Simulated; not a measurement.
Reaction (redistribution): `CB[SiH2]Cl` + `[NH2][Al]1[CH2][O]1` → `NB[SiH2]Cl` + `[CH3][Al]1[CH2][O]1`

Program: an electronic-structure code. Geometries: PBE0-D4/def2-TZVP. ΔE: electronic, gas phase. CCSD(T)/CBS is the MP2 limit (def2-TZVPP, def2-QZVPP) plus CCSD(T) − MP2 in def2-TZVPP, frozen cores. DFT in def2-TZVPP. B3LYP here is the variant with VWN-RPA as its local correlation; programs differ in this. One conformer a species, not always the lowest.

CCSD(T)/CBS gives -68.5 kJ/mol.

(1) Another level gave -66.9 kJ/mol. Which?
A. PBE-D4/def2-TZVPP
B. LDA (SPW92)/def2-TZVPP
C. BHLYP-D4/def2-TZVPP
D. B3LYP-D4/def2-TZVPP

Largest T1 diagnostic among the species: 0.015.

Answers

(1) C. BHLYP-D4 -66.9, B3LYP-D4 -72.2, PBE-D4 -79.5, LDA (SPW92) -84.9 kJ/mol.

From PBE to PBE0 (25 % exact exchange), in def2-TZVPP and without D4, ΔE moves by +4.8 kJ/mol. Leaving LDA and LC-ωPBE aside and taking each functional with its dispersion term where it has one, the values spread over 12.6 kJ/mol, from PBE-D4 to BHLYP-D4. LDA lies −5.0 kJ/mol from PBE without D4.

CCSD(T)/CBS has its own doubt, a few kJ/mol and more with outer-core shells, so smaller differences from it don't rank the levels.

Wall-clock times of runs on species here (8 to 10 atoms): PBE-D4/def2-TZVPP single point (4 runs), 2.1 to 3.9 s each; PBE0-D4/def2-TZVP vibrational analysis (4 runs), 95 s to 3 min each. They ran on 2 threads of Arm Neoverse V1 or Arm Neoverse V2. The hosts were shared, so the times are rough. The program was a development build.
